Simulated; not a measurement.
## Energy profile

The step: BH₃SO₂ ([OH][B]([OH])[SH]) + CH₄ → CH₅BO₂ ([CH3][B]([OH])[OH]) + H₂S; bonds formed: B1–C6, S2–H5; bonds broken: B1–S2, H5–C6 (atoms numbered as in the saddle structure below).

```
atom    x (Å)    y (Å)    z (Å)
  B1  -0.3589  -0.2804  -0.1662
  S2   1.0920   0.1802  -1.7337
  O3  -0.1167  -1.5567   0.3195
  O4  -1.5821   0.1755  -0.6510
  H5   0.7226   0.6519  -0.1428
  C6   0.1690   0.8274   1.1041
  H7   1.9837  -0.7201  -1.2921
  H8  -0.6265  -2.2179  -0.1531
  H9  -1.7302  -0.0498  -1.5710
 H10   1.0327   0.5157   1.6885
 H11   0.1535   1.9060   0.9431
 H12  -0.7392   0.5680   1.6547
```

Electronic energies by CCSD(T) at an estimated basis limit (MP2 extrapolated from triple and quadruple zeta, plus CCSD(T) − MP2 in triple zeta), on PBE0-D4/def2-TZVP structures; CH₇BO₂S, singlet; no counterpoise correction. Basis: def2-TZVPP and def2-QZVPP; cores frozen in the correlated methods. Extrapolation: Hartree–Fock as exp(−7.88 √X), correlation as X^−2.97.

(1) Give the profile in eV, counted from the separated reactants. (Judge from chemistry; the value comes from the calculation.)

The T1 diagnostic stays at or below 0.013. The end structure is not quite a true minimum (one mode of 51i cm⁻¹).

Results:

(1) The calculation gives:
```csv
point,eV
"separated: BH₃SO₂ (linked as [OH][B]([OH])[SH]; B1, S2, O3, O4, H7, H8, H9; singlet) + CH₄ (H5, C6, H10, H11, H12; singlet)",0.000
start structure,-0.054
saddle,2.589
end structure,0.522
"separated: CH₅BO₂ (linked as [CH3][B]([OH])[OH]; B1, O3, O4, C6, H8, H9, H10, H11, H12; singlet) + H₂S (S2, H5, H7; singlet)",0.695
```

For scale, one of the runs: CCSD(T)/def2-TZVPP, 264 basis functions, launched by `dft run in.yaml --threads 8 --pin off --events-out ev --progress --plain --max-ram 19148MiB`. Hardware: 8 CPU threads of an Arm Neoverse V2, shared host. Wall time 110 s; peak host memory 6.7 GiB.
